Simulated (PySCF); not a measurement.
## A computed series [M(NCS)2]2+

Computed with PySCF 2.14.0, PBE0, def2-SVP on the ligands, density fitting, scalar-relativistic core potentials, no spin-orbit coupling, vacuum. Each member is relaxed from one template within its symmetry. Distances are means of the shortest metal–ligand contacts, charges and spins Mulliken's; removal energies are rigid, with the ligand's formal charge and no counterpoise, so too large; for an anion taken off a cation in vacuum most of it is the attraction of opposite charges, and multiply charged cations can part far more cheaply with an electron moved from ligand to metal. lcecp potentials hold a fixed number of 4f electrons in the core, out of states, spins and gaps. Ligands: NCS thiocyanate bound by N.

```json
{"metal": "Ce", "basis on the metal": "lcecp-2-SVP with ECP46", "point group": "C2v", "M–NCS (Å)": "2.022", "charge on M (e)": "1.81", "removal of one NCS (eV)": "20.18", "strongest infrared band, degenerate modes summed (cm⁻¹)": "1877", "unstable modes (below −25 cm⁻¹)": "0"}
{"metal": "Pr", "basis on the metal": "lcecp-2-SVP with ECP47", "point group": "C2v", "M–NCS (Å)": "2.017", "charge on M (e)": "1.69", "removal of one NCS (eV)": "20.33", "strongest infrared band, degenerate modes summed (cm⁻¹)": "1874", "unstable modes (below −25 cm⁻¹)": "0"}
{"metal": "Tb", "basis on the metal": "lcecp-2-SVP with ECP53", "point group": "C2v", "M–NCS (Å)": "1.948", "charge on M (e)": "1.69", "removal of one NCS (eV)": "21.01", "strongest infrared band, degenerate modes summed (cm⁻¹)": "1876", "unstable modes (below −25 cm⁻¹)": "0"}
{"metal": "Dy", "basis on the metal": "lcecp-2-SVP with ECP54", "point group": "C2v", "M–NCS (Å)": "1.939", "charge on M (e)": "1.65", "removal of one NCS (eV)": "21.11", "strongest infrared band, degenerate modes summed (cm⁻¹)": "1877", "unstable modes (below −25 cm⁻¹)": "0"}
{"metal": "Hf", "basis on the metal": "def2-SVP with ECP60", "point group": "C2v", "M–NCS (Å)": "1.895", "charge on M (e)": "1.65", "removal of one NCS (eV)": "21.59", "strongest infrared band, degenerate modes summed (cm⁻¹)": "1891", "unstable modes (below −25 cm⁻¹)": "0"}
```

Task: What does the calculation give for Nd, lcecp-2-SVP with ECP48?

Result: point group: C2v, M–NCS (Å): 2.004, charge on M (e): 1.71, removal of one NCS (eV): 20.45, strongest infrared band, degenerate modes summed (cm⁻¹): 1874, unstable modes (below −25 cm⁻¹): 0.
```xyz
7

Nd    0.0000    0.0000   -1.3446
N     1.5626    0.0000   -0.0896
C     2.4718    0.0000    0.7668
S     3.5991    0.0000    1.7973
N    -1.5626    0.0000   -0.0896
C    -2.4718    0.0000    0.7668
S    -3.5991    0.0000    1.7973
```

From Ce to Dy the M–NCS distance shrinks by 0.08 Å, the lanthanide contraction, and the energy to remove one NCS rises by 0.93 eV.

One start shape was tried for each, so a minimum needn't be the lowest isomer. Oxidation states forced by the potential, rare, strongly oxidising or of another configuration in reality: [Pr(NCS)2]2+, [Nd(NCS)2]2+, [Tb(NCS)2]2+, [Dy(NCS)2]2+.

Run times: 24 timed runs behind this (inputs of 7 atoms) needed 0.6 s to 2 min of wall time each (median 41 s), on 2 threads of various AMD EPYC, Arm Neoverse and Intel Xeon processors. The hosts were shared with other jobs.
